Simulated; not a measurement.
These are the eigenvalues of the occupied orbitals of an atom or ion with whole-number occupations (eV). Calculated with a radial shooting solver on a logarithmic mesh with Libxc functionals: scalar-relativistic Kohn-Sham, PBEsol, spin-polarised, spherical densities, finite nucleus; Fermi nuclear charge, rms radius of each element as measured or else 0.836 A^(1/3) + 0.57 fm.

1s up: -134124.4
1s down: -134117.2
2s up: -32038.45
2s down: -32031.23
2p up: -27846.43
2p down: -27839.60
3s up: -13163.21

Which element is it, and in what charge state? The configuration may be excited. Open shells, if any, are filled with parallel spins first.

Answer. Z = 95, americium, charge +84: Am84+ in [Ne] 3s1. The list shows which subshells hold electrons but not how many an open one holds; the 1s level, -4929 hartree, gives Z - s = 99.3 by -(Z - s)^2/2, which with screening and relativity narrows Z to a few neighbours, and the depths of the outer levels then fix element, charge and occupations together.

The calculation behind this needed 0.09 s on one thread (processor not recorded).
